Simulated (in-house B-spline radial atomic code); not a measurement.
Ionising Md II (Md+) with different functionals

Computed with an all-electron radial atomic-structure program (B-spline basis): four-component Dirac-Coulomb Hamiltonian, Fermi nucleus of rms radius 5.89206 fm, spin-restricted, spherical fractional occupations for the functionals, and exact exchange of hybrids averaged over the configuration. The ionisation energy is the difference of two self-consistent energies, [Rn] 5f13 7s1 → [Rn] 5f13, without Breit or QED terms; ε is the level of the shell that loses the electron (mean over j).

```tsv
method	rung	ΔSCF (eV)	-ε(7s) (eV)
PBE0	global hybrid	?	?
BHandHLYP	global hybrid	?	?
B97-1	global hybrid	12.61	10.24
B3LYP	global hybrid	12.92	10.44
```

Q: What does BHandHLYP give?

A: ΔSCF 12.66 eV, and -ε(7s) = 11.12 eV.

Q: What does PBE0 give?

A: ΔSCF 12.58 eV, and -ε(7s) = 10.34 eV.

Q: Among the functionals, which spreads more, the ΔSCF values or the orbital energies?

A: The orbital energies: ΔSCF values span about 0.34 eV and the orbital energies 0.88 eV.

Q: How do they compare with the NIST value?

A: NIST lists 12.4 eV ± 0.4 (semi-empirical, ground level to ground level). Errors run from +0.18 to +0.52 eV; all lie within about twice that uncertainty, so the table can't rank the methods.

Timing: 4 timed runs behind this took 6.1 to 6.8 s of wall time each, on one thread (processor not recorded).
